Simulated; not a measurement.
Z-matrix (Å, degrees):
```
Al
C 1 2.063
N 1 2.195 2 32.0
C 1 2.152 2 38.5 3 -178.6
H 1 1.574 2 114.2 3 85.5
H 1 1.574 2 114.5 3 -84.4
As 4 1.968 1 116.1 2 109.6
H 4 1.086 1 115.3 2 -107.8
H 7 1.526 4 96.2 1 177.5
H 7 1.522 4 93.8 1 85.3
```

The species carries charge 0 and has multiplicity 1. The bonds changed during the relaxation, so this is another structure than the one it started from.

(1) List the r2SCAN/def2-TZVPP orbital energies in eV (the Gaussian-basis code of the program). (An estimate is asked.)

## Answers

(1) Computed: Occupied: -11572.15, -1517.41, -1460.06, -1303.73, -1303.72, -1303.69, -386.23, -275.46, -274.49, -189.00, -135.61, -135.57, -135.44, -110.89, -71.17, -71.10, -70.96, -42.45, -42.44, -42.34, -42.32, -42.27, -25.30, -20.49, -16.58, -13.30, -12.15, -11.24, -10.15, -9.66, -9.30, -8.95, -7.68, -7.14, -7.12. Lowest empty: -1.49, -1.41, -0.74, -0.44, -0.30, 0.80, 1.33, 1.73.
